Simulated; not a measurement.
The numbers below are computed, except where a source is named.
All-electron atom: Ca V in [Ne] 3s2 3p4. Code: a radial shooting solver on a logarithmic mesh with Libxc functionals. Model: scalar-relativistic Kohn-Sham, PBE, spin-polarised, spherical densities, finite nucleus; open shells are filled with parallel spins first; Fermi nuclear charge, rms radius 3.4776 fm.

Local quantities along the radius. ELF = 1/(1 + alpha^2) is the electron localisation function; alpha = (tau - tau_W)/tau_unif compares the Pauli kinetic energy density with that of the uniform gas (summed over spins); s = |grad rho|/(2 (3 pi^2)^(1/3) rho^(4/3)) is the reduced gradient. tau is taken from the large components.

| r (bohr) | ELF | alpha | s |
|---|---|---|---|
| 0.004557 | 1.000 | 0.01380 | 0.4318 |
| 0.005793 | 1.000 | 0.01461 | 0.4297 |
| 0.007306 | 1.000 | 0.01576 | 0.4313 |
| 0.009287 | 1.000 | 0.01747 | 0.4368 |
| 0.01181 | 1.000 | 0.01999 | 0.4468 |
| 0.01501 | 0.999 | 0.02380 | 0.4619 |
| 0.01908 | 0.999 | 0.02977 | 0.4836 |
| 0.02426 | 0.998 | 0.03963 | 0.5137 |
| 0.03083 | 0.997 | 0.05704 | 0.5547 |
| 0.0392 | 0.992 | 0.09040 | 0.6098 |
| 0.04943 | 0.976 | 0.1572 | 0.6785 |
| 0.06284 | 0.911 | 0.3129 | 0.7609 |
| 0.07989 | 0.688 | 0.6739 | 0.8227 |
| 0.1016 | 0.361 | 1.330 | 0.7702 |
| 0.1291 | 0.253 | 1.718 | 0.5318 |
| 0.1641 | 0.403 | 1.218 | 0.3185 |
| 0.2086 | 0.687 | 0.6753 | 0.3118 |
| 0.2652 | 0.834 | 0.4464 | 0.4346 |
| 0.3345 | 0.850 | 0.4202 | 0.6274 |
| 0.4252 | 0.676 | 0.6928 | 0.9019 |
| 0.5406 | 0.193 | 2.044 | 1.020 |
| 0.6872 | 0.156 | 2.324 | 0.4574 |
| 0.8736 | 0.663 | 0.7131 | 0.3211 |
| 1.111 | 0.879 | 0.3708 | 0.6016 |
| 1.412 | 0.857 | 0.4093 | 1.067 |
| 1.795 | 0.667 | 0.7065 | 1.947 |
| 2.263 | 0.250 | 1.730 | 3.902 |
| 2.877 | 0.022 | 6.719 | 9.772 |
| 3.658 | 0.000 | 44.79 | 31.74 |

On this mesh the ELF has minima near r = 0.13, 0.61 bohr, which separate the shells, and maxima near 0.30 (0.85), 1.3 (0.88).

Cost: the calculation behind this took 0.18 s of wall time on one thread (processor not recorded).
